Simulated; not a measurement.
A set of 12 reactions (group exchange), with CCSD(T)/CBS values in kJ/mol:

```tsv
reaction	ΔE
`N[SiH2][SiH](N)O` + `[SnH4]` → `N[SiH](O)[SnH3]` + `N[SiH3]`	-32.7
`[SiH3][SeH]` + `C=CC=[Se]` → `C=CC(=[Se])[SeH]` + SiH₄	76.5
`CC[SiH2]S` + CH₃NH₂ → `CC[SiH2]C` + `NS`	82.7
`O[SiH](O)S[SiH3]` + `N[CH2][ZnH]` → `N[CH]([SiH3])[ZnH]` + `O[SiH](O)S`	70.3
`CNB[SiH3]` + `FB[SeH]` → `FB([SiH3])[SeH]` + `BNC`	5.1
`CC(=O)N[SiH2]Cl` + `CC[SiH](O)O` → `O[SiH](O)C[SiH2]Cl` + `CNC(C)=O`	54.7
`CN[SiH](N)O` + `OC(O)C[SiH3]` → `CN[SiH](N)[SiH3]` + `OCC(O)O`	196.7
`C=[N][SnH3]` + `CCl` → `Cl[CH2][SnH3]` + `C=N`	16.1
`[NH2][GeH2][O][SiH](N)F` + `BC=C` → `B/C=C\[SiH](N)F` + `[NH2][GeH2][OH]`	150.3
`[OH][InH][B](Cl)Cl` + `CCN` → `[NH2][InH][OH]` + `CCB(Cl)Cl`	-102.7
`[F][SnH2][CH2]Cl` + `FC[SiH3]` → `[SiH3][SnH2][CH2]Cl` + `FCF`	58.1
`[F][Sb]([SiH3])[SiH3]` + `C=C=N` → `N=C=C[SiH3]` + `[F][SbH][SiH3]`	15.2
```

Gas-phase electronic energies from the program, PBE0-D4/def2-TZVP geometries. CBS: MP2 limit from def2 TZ/QZ plus the TZ coupled-cluster correction, frozen cores. This one scheme is used for every species. DFT in def2-TZVPP. B3LYP here is the variant with VWN-RPA as its local correlation; programs differ in this. def2 core potentials past Kr. For Ge, In, Sb, Se, Sn outer-core shells are correlated without core-valence functions, which leaves a few kJ/mol of doubt a bond. Scalar relativity is left out up to krypton. One conformer a species, not always the lowest.

(1) Give the mean, mean absolute and largest difference (level minus CCSD(T)/CBS, kJ/mol) for: PBE-D4, PBE0-D4, B3LYP-D4, ωB97X-V, PBE0, B3LYP, HF/def2-TZVPP, MP2/def2-TZVPP, CCSD/def2-TZVPP, CCSD(T)/def2-TZVPP, MP2/def2-QZVPP, HF/CBS(def2), MP2/CBS(def2), CCSD/CBS(def2). (An estimate is asked.)

The largest T1 diagnostic in the set is 0.018, for `C=CC=[Se]` (customary mark 0.02).

CCSD(T)/CBS is a level of theory with its own doubt, and the functionals carry their triple-zeta basis error, so these figures describe this set and don't rank the functionals.

Answers

(1) Computed: 
```csv
level,mean,mean absolute,largest
PBE-D4,-4.9,10.5,-27.8
PBE0-D4,-2.9,6.7,-19.0
B3LYP-D4,-1.5,4.7,-9.5
ωB97X-V,-0.8,3.2,-10.3
PBE0,-2.4,5.8,-19.7
B3LYP,-0.6,4.1,-11.0
HF/def2-TZVPP,5.0,7.4,20.1
MP2/def2-TZVPP,-0.7,4.5,-13.3
CCSD/def2-TZVPP,0.0,3.0,-8.1
CCSD(T)/def2-TZVPP,-0.9,3.3,-9.2
MP2/def2-QZVPP,0.0,4.4,13.2
HF/CBS(def2),5.5,8.2,20.2
MP2/CBS(def2),0.3,4.5,14.1
CCSD/CBS(def2),1.0,1.5,5.9
```

Wall times of runs on species here (5 to 15 atoms): PBE-D4/def2-TZVPP single point (48 runs), 0.5 to 6.5 s each on 2 to 4 threads, plus one NVIDIA H100 GPU for 4 of the runs; wB97X-V/def2-TZVPP single point (48 runs), 1.4 to 14 s each on 2 to 4 threads, plus one NVIDIA H100 GPU for 4 of the runs; MP2/def2-QZVPP single point (36 runs), 3.6 to 49 s each on 2 to 4 threads, plus one NVIDIA H100 GPU for 5 of the runs; PBE0-D4/def2-TZVP vibrational analysis (36 runs), 7 s to 6 min each on 2 to 4 threads. They ran on various AMD EPYC, Arm Neoverse and Intel Xeon processors (where recorded). Some hosts and some GPUs were shared with other jobs. The program was a development build.
